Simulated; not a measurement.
Values are calculated unless marked as measured or tabulated.
Cm, 96 electrons, occupied as [Rn] 5f7 6d1 7s2 (the NIST ground configuration).

Level of theory: scalar-relativistic Kohn-Sham, r2SCAN, spin-polarised, spherical densities, finite nucleus; open shells are filled with parallel spins first (spin-orbit coupling, left out, can overturn this in heavy ions); meta-GGA in the generalised Kohn-Sham scheme; Fermi nuclear charge, rms radius 5.8153 fm (a radial shooting solver on a logarithmic mesh with Libxc functionals).

Energy parts (hartree):
total: -31203.2670
kinetic: 37341.2702
electron-nucleus: -79567.5324
Hartree: 11533.3391
exchange-correlation: -510.3439

Orbitals (lengths in bohr, moments of r in powers of bohr; r(max) is where P^2 peaks):
orbital	occ.	eigenvalue (hartree)	r(max)	<1/r>
1s down	1	-4734.883	0.007508	132.6
1s up	1	-4734.883	0.007508	132.6
2s up	1	-901.5520	0.04517	31.31
2s down	1	-901.5516	0.04517	31.31
2p up	3	-737.6356	0.03908	25.51
2p down	3	-737.6349	0.03908	25.51
3s up	1	-231.4384	0.1282	11.51
3s down	1	-231.3946	0.1282	11.51
3p up	3	-186.2481	0.1320	9.888
3p down	3	-186.2020	0.1320	9.889
3d up	5	-149.4016	0.1083	9.115
3d down	5	-149.3662	0.1082	9.116
4s up	1	-60.84909	0.2848	5.030
4s down	1	-60.82843	0.2849	5.027
4p up	3	-46.06088	0.3062	4.383
4p down	3	-46.04788	0.3063	4.381
4d up	5	-31.97246	0.3089	3.955
4d down	5	-31.95593	0.3090	3.953
4f up	7	-17.40066	0.2667	3.612
4f down	7	-17.36440	0.2669	3.611
5s up	1	-13.94047	0.5874	2.283
5s down	1	-13.81596	0.5856	2.297
5p up	3	-9.31494	0.6539	1.961
5p down	3	-9.14132	0.6513	1.975
5d up	5	-4.60691	0.7325	1.644
5d down	5	-4.39436	0.7291	1.655
6s up	1	-2.16366	1.234	0.9872
6s down	1	-1.98618	1.243	0.9663
6p up	3	-1.03065	1.478	0.7765
6p down	3	-0.90276	1.497	0.7541
5f up	7	-0.31966	0.9158	1.102
7s up	1	-0.18124	3.214	0.3335
7s down	1	-0.14726	3.478	0.3017
5f down	0	-0.11233	0.9160	1.066
6d up	1	-0.09256	2.182	0.4351
7p up	0	-0.04042	4.563	0.2216
6d down	0	-0.03229	2.366	0.3731
7p down	0	-0.02599	4.948	0.2168

The highest occupied level is 6d up at -2.519 eV. The configuration is held as typed, so some empty levels lie below it. The density falls to 0.001 e/bohr^3 at r = 5.24 bohr. Spin moment in Bohr magnetons: 8.

The run behind this needed 0.33 s (wall time) on one thread (processor not recorded).
